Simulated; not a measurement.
Abridged output of a molecular run:

```
Functional definition: HF
3566 factors; integrals over basis functions are off by at most 1.2e-3 eV
mean field evaluation 1: about -58571.4424 eV, gradient 7.4e1 eV
mean field evaluation 2: about -58571.9671 eV, gradient 7.4e1 eV
mean field evaluation 4: about -58583.6446 eV, gradient 1.3e1 eV
mean field evaluation 8: about -58584.0714 eV, gradient 1.1e0 eV
mean field evaluation 16: about -58584.0757 eV, gradient 2.5e-6 eV
mean field -58584.07567706 eV, -2152.9250714193 hartree, gradient 2.5e-6 eV, S^2 0.000000; 0 other end points of the search recorded, 0 dependent functions left out
23 core orbitals not correlated: weight in the atoms' cores, before any rotation towards them, 1.000 or more for the frozen orbitals, at most 0.000 for the correlated occupied ones
reference -58584.07567706 eV, -2152.9250714193 hartree; 38, 38 occupied and 531, 531 virtual orbitals, 3566 factors
second order -63.75352985 eV of doubles, -0.00000000 eV of singles
cycle   1  -63.26181647 eV  change    4.9e-1 eV  update   3.1e-1
cycle   2  -65.16318075 eV  change    -1.9e0 eV  update   2.3e-1
cycle   3  -65.84276874 eV  change   -6.8e-1 eV  update   7.2e-2
cycle   4  -65.89187525 eV  change   -4.9e-2 eV  update   2.7e-2
cycle   5  -65.86156376 eV  change    3.0e-2 eV  update   1.1e-2
cycle   6  -65.85154618 eV  change    1.0e-2 eV  update   4.8e-3
cycle   7  -65.85323564 eV  change   -1.7e-3 eV  update   2.4e-3
cycle   8  -65.85296570 eV  change    2.7e-4 eV  update   9.3e-4
cycle   9  -65.85299074 eV  change   -2.5e-5 eV  update   4.6e-4
cycle  10  -65.85380151 eV  change   -8.1e-4 eV  update   1.8e-4
cycle  11  -65.85363453 eV  change    1.7e-4 eV  update   1.0e-4
cycle  12  -65.85343158 eV  change    2.0e-4 eV  update   4.5e-5
cycle  13  -65.85351841 eV  change   -8.7e-5 eV  update   2.5e-5
perturbative correction -3.22325047 eV, -0.1184522701 hartree
Total energy: -58653.15244595 eV, -2155.4635958540 hartree
```

Its atoms:

Cartesian coordinates in Å:
```
C -1.585 -1.553 -2.542
C -1.060 -1.842 -1.152
C -1.093 -3.314 -0.801
O 0.275 -1.385 -1.066
Ti 1.422 -0.261 -0.372
Cl 2.253 1.047 -1.958
Cl 3.033 -1.362 0.685
O 0.594 0.749 0.772
C 0.322 1.811 1.663
C 1.526 2.036 2.553
C -0.064 3.038 0.863
H -1.527 -0.487 -2.764
H -2.627 -1.870 -2.625
H -0.997 -2.094 -3.288
H -1.650 -1.279 -0.416
H -2.120 -3.685 -0.827
H -0.688 -3.482 0.199
H -0.497 -3.886 -1.516
H -0.529 1.489 2.275
H 2.382 2.364 1.957
H 1.307 2.805 3.296
H 1.800 1.117 3.072
H -0.928 2.831 0.231
H 0.766 3.349 0.225
H -0.315 3.861 1.536
```

Task: Which basis set was used?
A. cc-pV(D+d)Z
B. def2-SVPD
C. cc-pV(Q+d)Z
D. def2-TZVPP

Result: D. It gives 592 functions.

Task: Write the keys of the input that set method, charge and spin (a neutral closed shell needs none for the last two).

Result: 
```yaml
correlation: {method: ccsd_t}
```

Wall-clock times of runs on this molecule (25 atoms): CCSD(T)/def2-SVP single point, 7 s; CCSD(T)/def2-TZVPP single point, 95 s. They ran on one NVIDIA H100 GPU, with 11 threads of AMD EPYC 7R13. The hosts were shared, so the times are rough. The program was a development build.
